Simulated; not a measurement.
PBE against CCSD(T) for CsCl. Each level is taken at its own relaxed geometries (where no basis is named, def2-TZVP with def2 ECPs; correlated levels with the program's default frozen cores; DFT functionals carry a dispersion term only where D3 is named).

The structure compared is the lowest at CCSD(T) among those that both levels reach and that pass the checks made (modes over 15 cm⁻¹, clear bonding, no singlet with degenerate open orbitals and, where defined, T1 under 0.022 for singlets or 0.03 for open shells and <S²> within 0.1 of the pure value). Its geometry at CCSD(T):

```xyz
2

Cs    -0.9309    -0.7983    -0.8485
Cl     0.9309     0.7983     0.8485
```
Charge 0, spin multiplicity 1.

```json
[
 {"quantity": "mean Cl–Cs bond of the singlet (Å)", "PBE": "2.928", "r2SCAN": "2.943", "r2SCANh": "2.941", "B3LYP (VWN5)": "2.961", "PBE0": "2.927", "CAM-B3LYP": "2.954", "MP2": "2.971", "CCSD(T)": "2.983", "PBE − CCSD(T)": "-0.055"},
 {"quantity": "highest mode of the singlet (cm⁻¹)", "PBE": "210", "r2SCAN": "211", "r2SCANh": "211", "B3LYP (VWN5)": "206", "PBE0": "213", "CAM-B3LYP": "210", "MP2": "204", "CCSD(T)": "202", "PBE − CCSD(T)": "+8"}
]
```

Singlets are restricted at MP2, CCSD(T). Singlets are unrestricted at PBE, r2SCAN, r2SCANh, B3LYP (VWN5), PBE0, CAM-B3LYP. CCSD(T) started from a stationary point reached with r2SCANh/def2-TZVP with def2 ECPs; MP2 started from a stationary point reached with r2SCANh/def2-TZVP with def2 ECPs. Multiplicity 3 is left out (a mode under 15 cm⁻¹ at CCSD(T)). Multiplicity 5 is left out (unconverged or unlike at the two levels, or too high above the lowest end found). 

CCSD(T) is a level with limits of its own, so these are differences from it and not errors. Differences are taken before rounding.
Spin–orbit coupling is left out, which matters for heavy atoms.
CCSD(T): Frozen orbitals beyond the core potentials: 5.
Bonds are judged by distance (1.2 times the sum of covalent radii, 1.32 for bridging hydrogen, 1.5 where pieces are held stiffly; atoms across a flat four-ring of two O, N, S or halogen bridges, and doubly bridged s-block atoms, are not joined).
